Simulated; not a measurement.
Q: Pa4+, configuration [Rn] 5f0.75 7p0.25 (fractional occupations, a model configuration). Calculated with a radial shooting solver on a logarithmic mesh with Libxc functionals: non-relativistic Kohn-Sham, SCAN, spin-unpolarised, spherical densities, point nucleus; meta-GGA in the generalised Kohn-Sham scheme; relativity is left out, which matters for an element this heavy. Some entries of the table are withheld. Estimate them.

orbital  occ.  eigenvalue (eV)  <r> (bohr)  r(max) (bohr)
1s          2        -98330.70     0.01662        0.01104
2s          2        -17067.37     0.06955        0.05967
2p          6        -16501.71     0.05868        0.04624
3s          2        -4326.010      0.1733         0.1613
3p          6        -4048.105      0.1645         0.1513
3d         10        -3530.255      0.1428            (1)
4s          2        -1120.441      0.3702         0.3523
4p          6        -992.1007      0.3703         0.3494
4d         10        -754.4228      0.3676         0.3376
4f         14        -428.5343      0.3560         0.2880
5s          2              (2)      0.7693         0.7299
5p          6        -227.1659      0.8032         0.7531
5d         10        -141.5690      0.8956            (3)
6s          2         -71.9721       1.657          1.548
6p          6         -57.1157         (4)          1.671
5f       0.75         -46.2464       1.255          1.021
7p       0.25              (5)       3.907          3.731

A: 
(1) 3d r(max) (bohr): 0.1183
(2) 5s eigenvalue (eV): -276.4670
(3) 5d r(max) (bohr): 0.8114
(4) 6p <r> (bohr): 1.812
(5) 7p eigenvalue (eV): -22.3100

Timing: the calculation behind this took 0.17 s on one thread (processor not recorded).
